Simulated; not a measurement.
C2H7FSi, SMILES `C[SiH2]CF`, 11 atoms. Charge 0, multiplicity 1. All runs use 2 threads of an Arm Neoverse V1 on a shared host. Correlated methods freeze the cores.

Task: Give the basis size and wall time and peak host memory of each of these runs. RKS CAM-B3LYP-D4/def2-TZVPP energy; RKS PBE0-D4/def2-TZVP relaxation (6 steps); RHF-CCSD(T)/def2-TZVPP energy; RKS r2SCAN-D4/def2-TZVPP energy and forces; RHF-CCSD(T)/def2-SVP energy; RHF-MP2/def2-QZVPP energy; direct RPA on PBE orbitals/def2-TZVPP energy; RKS B97M-V/def2-TZVPP energy; RKS ωB97M-V/def2-QZVPP energy; RKS BLYP-D4/def2-TZVPP energy; RKS PBE0-D4/def2-SVP energy; RKS PBE0-D4/def2-TZVP frequencies. (Estimate.)

Result: The calculation gave: Other jobs shared the machine, so times are rough.

```tsv
level	job	functions	wall time	peak host memory (GiB)
RKS PBE0-D4/def2-SVP	energy	95	1.4 s	0.17
RKS BLYP-D4/def2-TZVPP	energy	233	2.8 s	0.26
RKS CAM-B3LYP-D4/def2-TZVPP	energy	233	5 s	0.54
RHF-CCSD(T)/def2-SVP	energy	95	5 s	0.37
RKS r2SCAN-D4/def2-TZVPP	energy and forces	233	7 s	0.29
direct RPA on PBE orbitals/def2-TZVPP	energy	233	7.5 s	0.49
RKS B97M-V/def2-TZVPP	energy	233	13 s	0.33
RKS PBE0-D4/def2-TZVP	relaxation (6 steps)	172	26 s	0.37
RKS ωB97M-V/def2-QZVPP	energy	451	30 s	1.5
RHF-MP2/def2-QZVPP	energy	451	37 s	2.5
RKS PBE0-D4/def2-TZVP	frequencies	172	3.1 min	0.38
RHF-CCSD(T)/def2-TZVPP	energy	233	8.8 min	1.8
```
